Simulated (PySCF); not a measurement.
**Löwdin shares of the frontier orbitals**

Compound: C5H9N2S (charge +1).
Cartesian coordinates in Å at the GFN2-xTB level; atoms count from 1:
```
atom  x, y, z in Å
C1     1.946   -0.529    0.307
C2     1.017    0.045   -0.770
C3    -0.149    0.725   -0.149
C4    -0.239    2.038    0.245
S5    -1.757    2.310    0.970
N6    -2.207    0.797    0.753
N7    -1.300    0.080    0.172
C8    -1.593   -1.301   -0.095
H9     1.431   -1.244    0.943
H10    2.779   -1.034   -0.172
H11    2.344    0.265    0.933
H12    0.679   -0.754   -1.430
H13    1.572    0.770   -1.365
H14    0.503    2.803    0.133
H15   -2.577   -1.523    0.316
H16   -0.850   -1.949    0.369
H17   -1.605   -1.488   -1.170
```

The calculation used TDDFT wB97X-D/def2-SVPD, vertical, gas phase, core orbitals frozen in the response in PySCF 2.14.0, density-fitted response routines.

Frontier orbitals with the atoms that hold most of them (Löwdin shares over 4%, at most four atoms; ? is withheld):

| orbital | ε (eV) | atoms |
| --- | --- | --- |
| LUMO+2 | -3.06 | S5 66%, N6 13%, C4 12% |
| LUMO+1 | -3.17 | C3 32%, C4 24%, N7 13%, S5 8% |
| LUMO | -5.41 | ? |
| HOMO | ? | C4 22%, C3 21%, N6 20%, C1 8% |
| HOMO-1 | -15.87 | ? |
| HOMO-2 | -16.11 | C1 20%, N6 18%, C2 17%, H9 8% |
| HOMO-3 | -16.42 | C1 28%, N6 17%, H10 12%, C2 12% |

Question: Which atoms hold the HOMO-1, and with what shares?

Answer: S5 (bonded to C and N) 35%; N7 (bonded to 2 C and N) 21%; C4 (bonded to C, S and H) 15%; C8 (bonded to N and 3 H) 9%. By element: sulfur 35%, carbon 24% or more, nitrogen 21% or more.

Question: Give the leading atoms of the LUMO.

Answer: N6 (bonded to N and S) 30%; S5 (bonded to C and N) 29%; N7 (bonded to 2 C and N) 18%; C4 (bonded to C, S and H) 14%. By element: nitrogen 48%, sulfur 29%, carbon 14% or more.

Question: What is the HOMO energy, and the HOMO–LUMO gap?

Answer: ε(HOMO) = -14.95 eV; the gap is 9.55 eV (0.3508 hartree).

Question: How does S1 compare with the orbital gap of 9.55 eV?

Answer: S1 is at 5.40 eV (f = 0.053), 4.15 eV below the gap, made of HOMO→LUMO (75%). Without the coupling terms of the response equations the lowest excitation would equal the gap.

Question: One configuration dominates each of S1, S3 and S8. Which, and how do the shares of the two leading atoms of either orbital change from the occupied to the empty one?

Answer: 
- S1 (5.40 eV, f 0.053), HOMO→LUMO (75%): C4 22% → 14%, C3 21% → at most 9%, N6 20% → 30%, S5 at most 9% → 29%
- S3 (6.29 eV, f 0.108), HOMO-1→LUMO (89%): S5 35% → 29%, N7 21% → 18%, N6 at most 9% → 30%
- S8 (7.60 eV, f 0.359), HOMO→LUMO+1 (84%): C4 22% → 24%, C3 21% → 32%

Löwdin shares depend on the basis, the more so with diffuse functions.

The run took 50 s of wall time on an INTEL XEON PLATINUM 8581C at 2.10 GHz with one thread, on a shared host, and the process peaked at 1.1 GiB of memory.

One conformer stands for the species.

Hardware used: one thread of Intel Xeon Platinum 8581C. The machine was shared with other jobs.
